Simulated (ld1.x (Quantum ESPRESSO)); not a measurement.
Configuration tests for manganese (Mn) (TM semilocal)

Mn (Z = 25), norm-conserving Troullier–Martins (semilocal form), made with ld1.x (Quantum ESPRESSO) 7.5 (PBE, scalar-relativistic). Core [Ne], reference 3s2 3p6 3d5 4s1 4p0 (charge +1). Waves: 3s (bound): rc 0.75 bohr; 3d (bound): rc 1.75 bohr; 4f channel at 0.3 Ry: rc 1.50 bohr; 3p (bound): rc 1.35 bohr. Local part: the p channel. Core correction: a·sin(br)/r model core, default radius (core density twice the valence density).

Occupied shells without a wave of their own: 4s. They enter only through the test configuration that unscreens the potential, and ld1.x also counts them in the model core charge.

Energies are relative to the spin-unpolarised reference configuration 3s2 3p6 3d5 4s1 4p0; without spin polarisation the order of configurations can differ from experiment.

ld1.x takes every shell without a wave as core, so the model core holds the 4s electrons as well and exchange and correlation see them twice. This cancels in the reference configuration, but the file is broken for other ones, and its errors say nothing about a proper core correction.

```json
{"valence configuration": "3s2 3p6 3d5 4s2 4p0", "charge": "0", "ΔE all-electron (eV)": "-8.416", "error AE − PS (meV)": "-61"}
{"valence configuration": "3s2 3p6 3d5 4s0 4p0", "charge": "+2", "ΔE all-electron (eV)": "15.599", "error AE − PS (meV)": "-179"}
{"valence configuration": "3s2 3p6 3d4 4s0 4p0", "charge": "+3", "ΔE all-electron (eV)": "48.118", "error AE − PS (meV)": "-364"}
{"valence configuration": "3s2 3p6 3d6 4s0 4p0", "charge": "+1", "ΔE all-electron (eV)": "-1.603", "error AE − PS (meV)": "-66"}
{"valence configuration": "3s2 3p6 3d4 4s2 4p0", "charge": "+1", "ΔE all-electron (eV)": "4.771", "error AE − PS (meV)": "+74"}
{"valence configuration": "3s2 3p5 3d5 4s2 4p0", "charge": "+1", "ΔE all-electron (eV)": "53.564", "error AE − PS (meV)": "-173"}
{"valence configuration": "3s2 3p6 3d3 4s0 4p0", "charge": "+4", "ΔE all-electron (eV)": "98.880", "error AE − PS (meV)": "-322"}
```

Levels in the configuration 3s2 3p6 3d3 4s0 4p0:

```tsv
level	all-electron (eV)	pseudo (eV)
3s	-142.507	-142.627
3p	-110.647	-110.807
3d	-60.726	-60.413
```

Timing: the calculation behind this needed 2.8 s of wall time on one thread (processor not recorded).
